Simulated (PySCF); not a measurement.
Predicted microwave data (PBE0-D3(BJ)/def2-SVP geometry optimisation, gas phase in PySCF 2.14.0) for one isomer of C2H5BBrP:

| Quantity | Value |
| --- | --- |
| Rotational constants | A = 2780, B = 1637, C = 1089 MHz |
| Dipole components | \|μa\| = 3.13 D, \|μb\| = 4.15 D, \|μc\| = 1.16 D |
| Inertial defect | -26.63 u·Å² |
| κ | -0.35 |

Problem. Which structure is it? (One computed conformer of each.)
A. `[CH2:1]=[CH:2][B:3]([PH2:4])[Br:5]` with C1–C2–B3–P4 -178°, C2–B3–P4–H -144° and -44°
B. `C#C[B@@H-]([PH3+])Br`

Solution. B. It is C#C[B@@H-]([PH3+])Br, an asymmetric top, point group C1. The candidates at the same level (rigid rotor, commonest isotopes):

| SMILES | A (MHz) | B (MHz) | C (MHz) | μa (D) | μb (D) | μc (D) | Δ (u·Å²) | point group | rotor |
| --- | --- | --- | --- | --- | --- | --- | --- | --- | --- |
| C#C[B@@H-]([PH3+])Br | 2780 | 1637 | 1089 | 3.13 | 4.15 | 1.16 | -26.63 | C1 | asymmetric top |
| C=CB(P)Br | 2497 | 1861 | 1073 | 0.41 | 1.48 | 0.78 | -3.00 | – | asymmetric top |

`C=CB(P)Br` has B 14 % too high. No structure here is proved a minimum.

Run times: of two timed runs behind this (PBE0-D3(BJ)/def2-SVP geometry optimisation; inputs of 10 atoms), the shorter took 21 s of wall time and the longer 32 s, on one thread of AMD EPYC 9R45 or Arm Neoverse V2. The hosts were shared with other jobs, which can slow a run.
